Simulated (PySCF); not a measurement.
Be2H2, SMILES [BeH][BeH]. Heavy atoms are numbered as in [BeH:2][BeH:3]. Hydrogens are named by the atom that carries them.

Geometry: PBE0-D3(BJ)/def2-TZVPD.

All values below come from PBE/def2-TZVPD in PySCF.

Mulliken values depend strongly on the basis, most of all with diffuse functions as here. ESP charges are fitted to the potential on shells at 1.4 to 2.0 van der Waals radii. Atomic charges (e), one atom of each kind:

| atom | IAO | ESP fit | meta-Löwdin | Mulliken |
|---|---|---|---|---|
| H on Be2 | -0.72 | -0.24 | ? | 0.13 |
| Be2 (BeH) | 0.72 | 0.24 | ? | -0.13 |

Task: What belongs in the gaps? (An estimate is asked for; the answer gives what the named calculation found.)

Result: 
- H on Be2, meta-Löwdin: -0.57
- Be2 (BeH), meta-Löwdin: 0.57
